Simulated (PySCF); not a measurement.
Spectra and structures to be paired. Theory: TDDFT B3LYP/def2-SVPD, vertical, gas phase, core orbitals frozen in the response (PySCF 2.14.0, density-fitted response routines). Geometries: GFN2-xTB; one conformer of each isolated species. Triplets are in the Tamm–Dancoff approximation.

A. `n1nc(ccn1)C#C`
B. `C1C[SiH2]P[SiH2]1`
C. `CCP(=O)(O)CC`
D. `N[C@H]1CC=NCC1`

Lowest singlet levels (six at most, fewer where fewer were computed) with oscillator strengths:

1. 411 nm (f 0.001); 368 nm (f 0.003); 322 nm (f 0.002); 298 nm (f 0.001); 254 nm (f 0.000); 240 nm (f 0.229); T1 2.41 eV
2. 254 nm (f 0.004); 218 nm (f 0.007); 203 nm (f 0.011); 197 nm (f 0.020); 187 nm (f 0.004); 186 nm (f 0.031); T1 4.15 eV
3. 184 nm (f 0.028); 176 nm (f 0.000); 171 nm (f 0.037); 166 nm (f 0.029); 161 nm (f 0.008); 159 nm (f 0.008); T1 6.61 eV
4. 236 nm (f 0.003); 204 nm (f 0.031); 199 nm (f 0.026); 190 nm (f 0.040); 186 nm (f 0.006); 183 nm (f 0.091); T1 4.89 eV

Question: Which spectrum belongs to which structure?

Answer: 1 = A, 2 = D, 3 = C, 4 = B.
- A: S1 at 3.01 eV, HOMO→LUMO (99%); Löwdin shares by element: HOMO nitrogen 86%, carbon 5% or more; LUMO carbon 44% or more, nitrogen 19% or more (atoms not listed hold the other 37%); HOMO -6.88 and LUMO -2.66 eV; point group Cs, 1 of its 6 listed states under f = 0.0005.
- B: S1 at 5.26 eV, HOMO→LUMO (98%); Löwdin shares by element: HOMO phosphorus 62%, silicon 18%, hydrogen 6% or more; LUMO silicon 38%, phosphorus 22%, hydrogen 6% or more (atoms not listed hold the other 34%); HOMO -6.86 and LUMO -0.57 eV.
- C: S1 at 6.72 eV, HOMO→LUMO (96%); Löwdin shares by element: HOMO oxygen 52% or more, carbon 21% or more, phosphorus 14%; LUMO carbon 30% or more, oxygen 13% or more (atoms not listed hold the other 57%); HOMO -7.45 and LUMO 0.09 eV.
- D: S1 at 4.87 eV, HOMO→LUMO (84%), HOMO-1→LUMO (12%); Löwdin shares by element: HOMO nitrogen 57%, carbon 18% or more (atoms not listed hold the other 25%); LUMO carbon 44% or more, nitrogen 29% or more (atoms not listed hold the other 27%); HOMO -6.55 and LUMO -0.23 eV.

Run times: 4 timed runs behind this (TDDFT B3LYP/def2-SVPD; inputs of 11 to 18 atoms) needed 19 s to 1.8 min of wall time each, on one thread (processor not recorded).
